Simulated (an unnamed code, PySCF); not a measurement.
Gas-phase reaction R1 + R2 → P1, each structure at its B3LYP-D3(BJ)/def2-TZVP stationary point, reached from a drawn start (curvature not checked).
R1: H2O3S (SMILES O=S(O)O), charge 0, multiplicity 1.
P1, H4O4S (SMILES O.O=S(O)O) (charge 0, multiplicity 1):
```xyz
9

O     -0.4589     0.6543     1.3222
S     -0.8871     1.3409    -0.0629
O      0.2308     1.1422    -0.9968
O     -2.0619     0.3313    -0.5746
H      0.1720    -0.0954     1.1474
H     -1.6611    -0.4613    -0.9724
O      1.2379    -1.1193     0.1956
H      2.1384    -1.3633     0.4324
H      1.2897    -0.4292    -0.4910
```
R2: H2O (SMILES O), charge 0, multiplicity 1.

P less R. No zero-point or thermal terms. One arrangement of each flexible species, with no search for the lowest. No counterpoise correction.

The values were computed with the unnamed code with Gaussian orbitals; PySCF for the D3/D4 terms. Each number belongs to the level named beside it.

Task: One of these levels gives -7.78 kcal/mol for the reaction energy. Which one is it?
A) BHLYP-D3(BJ)/def2-TZVPPD
B) HF/aug-cc-pV(D+d)Z
C) revPBE-D3(BJ)/def2-TZVPPD

Result: B, HF/aug-cc-pV(D+d)Z. The others give -9.97 (revPBE-D3(BJ)/def2-TZVPPD), -12.19 (BHLYP-D3(BJ)/def2-TZVPPD)
